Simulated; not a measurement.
Trial structure: O4W, start arrangement: zigzag chain, atoms in the order O-O-W-O-O.

```xyz
5

O     -0.3607     0.0000    -3.1379
O      0.5410     0.0000    -1.5689
W     -0.3607     0.0000     0.0000
O      0.5410     0.0000     1.5689
O     -0.3607     0.0000     3.1379
```
Charge 0, spin multiplicity 1.

The numbers are results of PBE0-D3(BJ)/def2-TZVP with def2 ECPs, restricted, not measurements.

After 17 energy evaluations the energy has fallen by 746.5 kJ/mol and the atoms rearrange to a network that is planar, 6 bonds (4 O with 2 neighbours, 1 W with 4 neighbours). Against the start: Newly counted as bonds: O1–O2 (1.81 → 1.45 Å), O1–W3 (3.14 → 1.89 Å), W3–O5 (3.14 → 1.89 Å), O4–O5 (1.81 → 1.45 Å). The end point (C2v): minimum.

Final geometry:
Distances (Å): O1–O2 1.449, O1–W3 1.891, O2–W3 1.850, W3–O4 1.850, W3–O5 1.891, O4–O5 1.449; angles (°): O2–O1–W3 65.7, O1–O2–W3 68.7, O1–W3–O2 45.5, O1–W3–O4 139.5, O1–W3–O5 174.9, O2–W3–O4 94.0, O2–W3–O5 139.5, O4–W3–O5 45.5, W3–O4–O5 68.7, W3–O5–O4 65.7.

Another start of this set ends 444.3 kJ/mol lower at this level (three-dimensional, 5 bonds (2 O with 1 neighbour, 2 O with 2 neighbours, 1 W with 4 neighbours); C2v). Spin–orbit coupling is left out, which matters for heavy atoms. The multiplicity was held at 1; other spin states were not compared, and one may lie lower. Bonds are judged by distance (1.2 times the sum of covalent radii, 1.32 for bridging hydrogen, 1.5 where pieces are held stiffly; atoms across a flat four-ring of two O, N, S or halogen bridges, and doubly bridged s-block atoms, are not joined).
